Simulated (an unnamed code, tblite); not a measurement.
Removing and adding an electron: cis-[FeBr2(NCMe)4]+ (C₈H₁₂Br₂FeN₄⁺). Charge 1, multiplicity 6. Geometry: PBE-D4/def2-SVP. The unnamed code, gas phase; energy differences of separate SCF runs; the oxidised species was run as a quintet alone; the reduced species was run as a quintet alone.

Cartesian coordinates in Å:
```
Fe -0.949 0.296 -0.649
Br -0.996 1.341 -2.774
N -0.456 -0.657 1.312
C -0.434 -1.174 2.358
C -0.441 -1.817 3.658
H -1.484 -2.038 3.961
H 0.020 -1.154 4.417
H 0.130 -2.766 3.621
Br -3.237 -0.019 -0.125
N 1.283 0.398 -0.743
C 2.410 0.554 -1.000
C 3.803 0.763 -1.349
H 3.870 1.304 -2.314
H 4.324 -0.210 -1.447
H 4.310 1.362 -0.566
N -0.829 2.158 0.406
C -0.968 3.233 0.836
C -1.168 4.573 1.350
H -2.147 4.636 1.866
H -1.158 5.301 0.513
H -0.365 4.838 2.067
N -0.734 -1.669 -1.477
C -0.823 -2.671 -2.066
C -0.961 -3.905 -2.815
H -0.913 -3.691 -3.902
H -1.938 -4.376 -2.587
H -0.149 -4.612 -2.551
```

The xTB rows come from tblite. Single mean-field runs in def2-TZVP are fitted with def2-universal-jkfit. The order of the spin states hangs on the level: the doublet lies 0.28 eV below the sextet at PBE-D4/def2-TZVP, but 0.46 eV above it at r2SCAN-D4/def2-TZVP.

| level | −HOMO (eV) | vertical IE (eV) | −LUMO (eV) | vertical EA (eV) | HOMO–LUMO gap (eV) | IE − EA (eV) | remarks |
| --- | --- | --- | --- | --- | --- | --- | --- |
| GFN1-xTB | – | 16.17 | – | 11.47 | – | 4.70 | – |
| GFN2-xTB | – | 14.37 | – | 10.90 | – | 3.47 | – |
| PBE-D4/def2-TZVP | 8.40 | 10.85 | 7.57 | 5.11 | 0.83 | 5.74 | spin-contaminated (⟨S²⟩ 6.15) (+2 quintet) |
| r2SCAN-D4/def2-TZVP | 8.85 | – | 7.39 | 5.10 | 1.46 | – | – |
| PBE0-D4/def2-TZVP | 9.82 | – | 6.36 | 5.43 | 3.46 | – | – |

Run but left out: r2SCAN-D4/def2-TZVP, PBE0-D4/def2-TZVP (charge +2 quintet: ⟨S²⟩ 6.44 to 6.88, where a pure state has 6.00). At PBE0-D4/def2-TZVP the highest occupied level of the sextet has β spin (-9.58 eV), and emptying it gives a septet, which wasn't run; the ionisation energy to the quintet shown is then probably not the lowest one.  HOMO and LUMO are the levels of the spin that leaves or enters (xTB has no such levels and no spin-polarisation term). Other spin states of the ions may lie lower, which would lower the ionisation energy or raise the affinity. Raw xTB energy differences between charge states are shifted by several eV; the methods need an empirical correction for them.

Wall times with 27 atoms in the input: PBE-D4/def2-TZVP single point in the unnamed code (3 runs), 11 to 15 s each on 8 threads; r2SCAN-D4/def2-TZVP single point in the unnamed code (2 runs), 21 to 55 s each on 8 threads; PBE0-D4/def2-TZVP single point in the unnamed code (2 runs), 41 s to 1.7 min each on 8 threads. They ran on Intel Xeon 6975P-C. The hosts were shared, and the unnamed code was a development build.
